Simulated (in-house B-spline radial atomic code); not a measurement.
**BSE on G0W0@HF excitations of Fr+**

Method: BSE on G0W0@HF. Computed with an all-electron radial atomic-structure program (B-spline basis): linear response of the closed shell [Xe] 4f14 5d10 6s2 6p6 with a statically screened interaction on G0W0 levels; scalar-relativistic (spin-free one-electron X2C), finite nucleus, no spin-orbit coupling, no double excitations, S, P, D and F terms only; shells from n = 4 respond. Only terms of natural parity with L up to 3 were computed.

Spin-orbit coupling is strong here, so these LS terms don't match observed levels.

Only levels near the gap carry their own quasi-particle shift, so the BSE energies are approximate.

Command:
```bash
python run_td.py task.json out
```
Settings (radii: box in bohr, nucleus in fm):
```
Z                        87
electrons                86
configuration            [Xe] 4f14 5d10 6s2 6p6
hamiltonian              x2c
method                   bse
box_radius               41.61
rms_radius               5.6951
intervals                73
```

Run time, properties included: 36 s on 1 thread of Arm Neoverse N1, with other jobs on the host.

The lowest states, in the order of their Tamm-Dancoff energies; the method's threshold (minus the highest G0W0 level) is 22.611 eV. Labels give the largest channel, * marks a mixed state, and oscillator strengths are full-response dipole values. Energies in eV:

```csv
state,full response,Tamm-Dancoff,oscillator strength
6p → 7s 3P,12.800,12.818,-
6p → 7s 1P,13.299,13.311,0.543
6p → 6d 3P,14.279,14.301,-
6p → 6d 3F,14.465,14.510,-
6p → 6d 1F,15.205,15.217,-
6p → 7p 3S,15.480,15.492,-
6p → 7p 3D,15.846,15.852,-
6p → 7p 1D,15.996,16.000,-
6p → 7p 1S,16.470,16.530,-
6p → 6d 1P,16.440,16.626,2.6
6p → 8s 3P,17.967,17.970,-
6p → 8s 1P,18.095,18.100,0.204
6p → 7d 3P,?,?,-
6p → 7d 3F,18.541,18.548,-
6p → 7d 1F,18.699,18.702,-
6p → 8p 3S,?,?,-
```

Q: Where does 6p → 8p 3S lie?

A: At 18.854 eV in full response, 18.858 eV in Tamm-Dancoff.

Q: Where does 6p → 7d 3P lie?

A: At 18.489 eV in full response, 18.492 eV in Tamm-Dancoff.

Q: How large is the singlet-triplet splitting of 6p → 7s (P terms) in Tamm-Dancoff?

A: 0.493 eV, from the unrounded values.

Q: What polarisabilities and dispersion coefficient does the method give?

A: Dipole 18.17 bohr³, quadrupole 109 bohr⁵, C6 186.6 hartree·bohr⁶ for two such species.
